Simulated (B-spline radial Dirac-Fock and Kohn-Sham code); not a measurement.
**Form factor and incoherent scattering function of Ds⁶⁹⁺**

System: darmstadtium as Ds⁶⁹⁺ in the configuration [Kr] 4d5 (predicted ground configuration).

Model: Dirac-Fock orbitals of the configuration average with a finite nucleus. Program: a radial atomic solver. f₀ is the Fourier transform of the spherical electron density, S the Waller-Hartree incoherent function, and s = sin θ/λ. The electron scattering factor follows from the Mott-Bethe formula f_e = 0.023934 Å⁻¹·(Z − f₀)/s².

| s (Å⁻¹) | f₀ | S | f_e (Å) |
| --- | --- | --- | --- |
| 0 | 41.000 | 0.000 | – |
| 0.05 | 40.980 | 0.018 | 660.774 |
| 0.06 | 40.971 | 0.026 | 458.931 |
| 0.08 | 40.948 | 0.047 | 258.234 |
| 0.1 | 40.918 | 0.073 | 165.340 |
| 0.13 | 40.862 | 0.124 | 97.914 |
| 0.16 | 40.792 | 0.187 | 64.705 |
| 0.21 | 40.642 | 0.320 | 37.642 |
| 0.26 | 40.453 | 0.487 | 24.623 |
| 0.33 | 40.125 | 0.776 | 15.357 |
| 0.42 | 39.599 | 1.234 | 9.552 |
| 0.53 | 38.806 | 1.912 | 6.066 |
| 0.68 | 37.493 | 3.004 | 3.753 |
| 0.86 | 35.633 | 4.491 | 2.407 |
| 1.08 | 33.076 | 6.434 | 1.578 |
| 1.37 | 29.523 | 8.995 | 1.026 |
| 1.74 | 25.200 | 12.037 | 0.670 |
| 2.2 | 20.760 | 15.388 | 0.441 |
| 2.79 | 16.781 | 19.024 | 0.287 |
| 3.53 | 13.572 | 22.552 | 0.185 |
| 4.48 | 10.541 | 25.865 | 0.119 |
| 5.67 | 7.664 | 29.041 | 0.076 |
| 7.18 | 5.670 | 32.073 | 0.048 |

f₀ starts at the number of electrons, 41, and has fallen to half at s ≈ 2.24 Å⁻¹. The sum of ⟨r²⟩ over the electrons is 1.110 bohr². For an ion f_e diverges as s goes to zero, because of the net charge.

Values without a named source are computed, but for edge energies of neutral atoms, which are taken from tables.
